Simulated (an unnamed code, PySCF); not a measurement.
Energy difference 3 R1 + R2 + 2 R3 → 5 P1 + P2, each structure at its B3LYP-D3(BJ)/def2-SVP stationary point, reached from a drawn start (curvature not checked).
R1: CH4 (SMILES C), charge 0, multiplicity 1.
P1: H2 (SMILES [H][H]), charge 0, multiplicity 1.
R2: NH3 (SMILES N), charge 0, multiplicity 1.
R3, SiH4 (SMILES [SiH4]) (charge 0, multiplicity 1):
```xyz
5

Si     0.000     0.000     0.000
H      0.861     0.861     0.861
H     -0.861    -0.861     0.861
H     -0.861     0.861    -0.861
H      0.861    -0.861    -0.861
```
P2: C3H13NSi2 (SMILES C[Si](C)(C)N[SiH3]), charge 0, multiplicity 1.

| level | reaction energy (kcal/mol) | minus MP2/CBS(cc-pV(T+d)Z, cc-pV(Q+d)Z) + ΔCCSD(T)/cc-pV(D+d)Z |
|---|---|---|
| HF/cc-pV(T+d)Z | 25.96 | 22.99 |
| HF/cc-pV(Q+d)Z | 26.01 | 23.04 |
| PBE-D3(BJ)/def2-TZVPP | 3.91 | 0.93 |
| BLYP/def2-TZVPP | 17.19 | 14.21 |
| BLYP-D3(BJ)/def2-TZVPP | 3.58 | 0.60 |
| r2SCAN/def2-TZVPP | 3.41 | 0.44 |
| PBE0-D3(BJ)/def2-TZVPP | 5.43 | 2.45 |
| M06-2X/def2-TZVPP | -3.12 | -6.10 |
| MP2/cc-pV(D+d)Z | 9.29 | 6.31 |
| MP2/cc-pV(Q+d)Z | -4.15 | -7.13 |
| MP2/CBS(cc-pV(T+d)Z, cc-pV(Q+d)Z) | -5.17 | -8.15 |
| SCS-MP2/cc-pV(T+d)Z | 3.90 | 0.92 |
| SCS-MP2/cc-pV(Q+d)Z | 2.63 | -0.35 |
| MP2/CBS(cc-pV(T+d)Z, cc-pV(Q+d)Z) + ΔCCSD(T)/cc-pV(D+d)Z | 2.98 | 0.00 |

 The comparison column counts from a level with limits of its own.

P less R. No zero-point or thermal terms. One arrangement of each flexible species, with no search for the lowest.

Cores are frozen in the correlated methods. CBS(a, b) extrapolates the correlation energy as X⁻³ and adds the Hartree–Fock energy of set b.

Programs: unnamed code; PySCF for M06-2X and the D3/D4 terms. All values are computed, each at the level named.
